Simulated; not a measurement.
Reactions of CHCl2GeN (`N#[C][GeH]([Cl])[Cl]`).

Calculated with an electronic-structure code (gas phase, PBE0-D4/def2-TZVP geometries, no zero-point term in ΔE). CCSD(T)/CBS is the MP2 limit (def2-TZVPP, def2-QZVPP) plus CCSD(T) − MP2 in def2-TZVPP, frozen cores. This one scheme is used for every species, atoms too. For atomizations the MP2-based limit and the directly extrapolated one differ by several kJ/mol either way, and by 10 to 25 for some Ge, Se and Sn compounds, so smaller differences from it don't rank the levels. DFT in def2-TZVPP. No spin–orbit coupling; open shells (•) take unrestricted orbitals. Spin–orbit coupling would lower the free atoms: a little for C, Cl; clearly for Ge. def2 core potentials past Kr. Bonds to Ge, In, Se are less sure, by a few kJ/mol each and by 10 to 20 or more in all where they break to atoms, as the def2 sets lack core-valence functions. Scalar relativity is left out up to krypton. Each species was taken in one conformer, which may not be the lowest.

```tsv
reaction	CCSD/CBS(def2) (eV)	LDA (SPW92) (eV)	B97M-V (eV)
`N#[C][GeH]([Cl])[Cl]` → `N#[C][Ge]([Cl])[Cl]`• + H•	3.90	3.89	3.73
`N#[C][GeH]([Cl])[Cl]` + CH₄ → `[CH3][GeH]([Cl])[C]#N` + HCl	0.64	0.63	0.78
`N#[C][GeH]([Cl])[Cl]` + `[SeH][InH2]` → `[Cl][GeH]([Cl])[SeH]` + `N#[C][InH2]`	0.21	0.25	0.22
`N#[C][GeH]([Cl])[Cl]` + `N=C=O` → `O=C=[N][GeH]([Cl])[Cl]` + `C#N`	-0.44	-0.34	-0.40
`N#[C][GeH]([Cl])[Cl]` → Cl• + `N#[C][GeH][Cl]`•	4.17	4.69	4.25
`N#[C][GeH]([Cl])[Cl]` + H₂Se → `[Cl][GeH]([Cl])[SeH]` + `C#N`	-0.56	-0.58	-0.51
`N#[C][GeH]([Cl])[Cl]` + H₂S → `[SH][GeH]([Cl])[Cl]` + `C#N`	-0.43	-0.47	-0.44
`N#[C][GeH]([Cl])[Cl]` → C• + 2 Cl• + Ge• + H• + N•	21.75	26.19	22.69
```

(1) Give the CCSD(T)/CBS values in the same order. (Best estimate.)

Largest T1 diagnostic: 0.018, for `N=C=O`.

Results:

(1) The calculation gave: 3.89, 0.64, 0.21, -0.43, 4.27, -0.57, -0.43, 22.41 eV.

Wall-clock times of runs on species here (2 to 9 atoms): PBE0-D4/def2-TZVPP single point (15 runs), 0.2 to 6.5 s each on 2 to 4 threads; PBE0-D4/def2-TZVP vibrational analysis (15 runs), 1.5 s to 2.5 min each on 2 to 4 threads, plus one NVIDIA H100 GPU for one of the runs. They ran on various AMD EPYC, Arm Neoverse and Intel Xeon processors (where recorded). Some hosts and some GPUs were shared with other jobs. The program was a development build.
